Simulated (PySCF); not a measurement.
Cartesian coordinates in Å; atom numbers follow the order of the lines, from 1:
```xyz
16

C     2.6335    0.6132   -1.4207
C     2.2166    0.5408   -0.2791
Si    1.4957    0.3578    1.3990
Si   -0.0420   -1.4120    1.2733
Si   -1.2482   -1.0860   -0.7103
Si   -1.9794    1.1413   -0.7658
H     3.0111    0.6858   -2.4253
H     2.5850    0.1217    2.3927
H     0.7768    1.6187    1.7560
H    -0.9622   -1.3655    2.4543
H     0.6737   -2.7265    1.2743
H    -2.4175   -2.0187   -0.7855
H    -0.3493   -1.3535   -1.8760
H    -2.7965    1.4290    0.4541
H    -0.7936    2.0516   -0.7734
H    -2.8108    1.4122   -1.9788
```

Geometry: PBE0-D3(BJ)/def2-SVP; GIAO shifts from PySCF, gas phase, non-relativistic, averaged over equivalent atoms.

At BLYP/pcSseg-1 (180 basis functions, 31 s wall time on 1 thread of an Arm Neoverse V1, shared host):
| atoms | δ (ppm) |
| --- | --- |
| C1 | 102.5 |
| C2 | 79.0 |
| Si3 | -97.3 |
| Si6 | -108.3 |
| Si4 | -111.0 |
| Si5 | -112.3 |
| H8/H9 | 4.36 |
| H14/H15/H16 | 3.67 |
| H12/H13 | 3.64 |
| H10/H11 | 3.50 |
| H7 | 2.29 |

Shifts are taken against calculated references (same method and geometry level): $^{13}$C (σref 175.31) and $^{29}$Si (σref 323.46) and $^{1}$H (σref 31.36) against TMS.

**Question.** Estimate the result of repeating the calculation with PBE0/aug-cc-pVDZ.

**Answer.** 
```csv
atoms,δ at PBE0/aug-cc-pVDZ,change
C1,97.1,-5.4
C2,77.2,-1.8
Si3,-79.8,+17.5
Si6,-96.2,+12.1
Si4,-96.1,+14.9
Si5,-98.2,+14.1
H8/H9,4.55,+0.19
H14/H15/H16,3.82,+0.15
H12/H13,3.81,+0.17
H10/H11,3.72,+0.22
H7,2.41,+0.12
```

Scale: TMS for $^{13}$C (σ = 195.12 ppm), $^{29}$Si (σ = 416.72 ppm), $^{1}$H (σ = 31.39 ppm) (reference shieldings calculated alike).

The largest change is at Si3 (silicon bonded to C, Si, 2 H). Cost: 244 basis functions, 43 s wall time on 1 thread of an Arm Neoverse V2, shared host.
